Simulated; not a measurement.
Question: These are the eigenvalues of the occupied orbitals of an atom or ion with whole-number occupations (hartree). Calculated with a radial shooting solver on a logarithmic mesh with Libxc functionals: Dirac Kohn-Sham, BLYP, spin-unpolarised, spherical densities, point nucleus.

1s1/2: -5513.416
2s1/2: -1072.952
2p1/2: -1037.116
2p3/2: -798.2031
3s1/2: -279.7132
3p1/2: -263.5941
3p3/2: -207.0605
3d3/2: -182.9523
3d5/2: -172.2950
4s1/2: -75.70573
4p1/2: -68.26410
4p3/2: -52.77861
4d3/2: -41.40663
4d5/2: -38.69878
4f5/2: -23.71277
4f7/2: -22.95155
5s1/2: -17.98094
5p1/2: -14.88612
5p3/2: -10.79380
5d3/2: -6.35559
5d5/2: -5.75365
6s1/2: -2.86051
6p1/2: -1.90695
6p3/2: -1.22809
5f5/2: -0.82660
5f7/2: -0.73228
7s1/2: -0.30676
7p1/2: -0.13938
7p3/2: -0.08342

Which element is it, and in what charge state? The configuration may be excited. Open shells, if any, are shared by 2j + 1.

Answer: Z = 102, nobelium, charge 0: No in [Rn] 5f12 7s2 7p2. The list shows which subshells hold electrons but not how many an open one holds; the 1s level, -5513.4 hartree, gives Z - s = 105.0 by -(Z - s)^2/2, which with screening and relativity narrows Z to a few neighbours, and the depths of the outer levels then fix element, charge and occupations together.

The run behind this took 0.26 s of wall time on one thread (processor not recorded).
